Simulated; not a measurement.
Rf+, 103 electrons, occupied as [Rn] 5f14 6d1 7s2. All-electron calculation, Dirac Kohn-Sham, PBEsol, spin-unpolarised, spherical densities, finite nucleus; open shells fill j = l - 1/2 first; Fermi nuclear charge, rms radius 5.95 fm (estimated from 0.836 A^(1/3) + 0.57 fm). Program: a radial shooting solver on a logarithmic mesh with Libxc functionals. Some entries of the table are withheld. Estimate them.

orbital  occ.  eigenvalue (hartree)  <r> (bohr)  <r^2> (bohr^2)
1s1/2       2             -5772.622     0.01125       0.0001815
2s1/2       2             -1132.763     0.04626             (1)
2p1/2       2             -1099.447         (2)        0.001736
2p3/2       4             -835.2977         (3)        0.002888
3s1/2       2             -296.9179      0.1214         0.01706
3p1/2       2             -281.0917      0.1130         0.01507
3p3/2       4             -218.3208      0.1344         0.02106
3d3/2       4             -193.4542      0.1151         0.01555
3d5/2       6             -181.7896      0.1211         0.01710
4s1/2       2             -81.08411      0.2613         0.07731
4p1/2       2             -73.57242      0.2576             (4)
4p3/2       4             -56.23227      0.2978             (5)
4d3/2       4             -44.42578      0.2904         0.09715
4d5/2       6             -41.42501      0.3016          0.1046
4f5/2       6             -25.86614      0.2827         0.09260
4f7/2       8             -25.01339      0.2880         0.09596
5s1/2       2             -19.41765         (6)          0.3096
5p1/2       2                   (7)      0.5389          0.3266
5p3/2       4                   (8)      0.6223          0.4350
5d3/2       4              -6.89479      0.6731          0.5146
5d5/2       6              -6.21485      0.7008          0.5579
6s1/2       2              -3.11576       1.144           1.463
6p1/2       2              -2.11921       1.259           1.783
6p3/2       4              -1.36438       1.532           2.648
5f5/2       6              -0.99023      0.9285           1.037
5f7/2       8              -0.88044      0.9585           1.110
7s1/2       2              -0.45636       3.032           10.31
6d3/2       1              -0.36761       2.356           6.525
6d5/2       0              -0.32697       2.532           7.541

Answer. 
(1) 2s1/2 <r^2> (bohr^2): 0.002614
(2) 2p1/2 <r> (bohr): 0.03663
(3) 2p3/2 <r> (bohr): 0.04864
(4) 4p1/2 <r^2> (bohr^2): 0.07574
(5) 4p3/2 <r^2> (bohr^2): 0.1008
(6) 5s1/2 <r> (bohr): 0.5259
(7) 5p1/2 eigenvalue (hartree): -16.22104
(8) 5p3/2 eigenvalue (hartree): -11.56401

Cost: the calculation behind this took 0.24 s on one thread of Arm Neoverse V1. The host was shared with other jobs, which can slow a run.
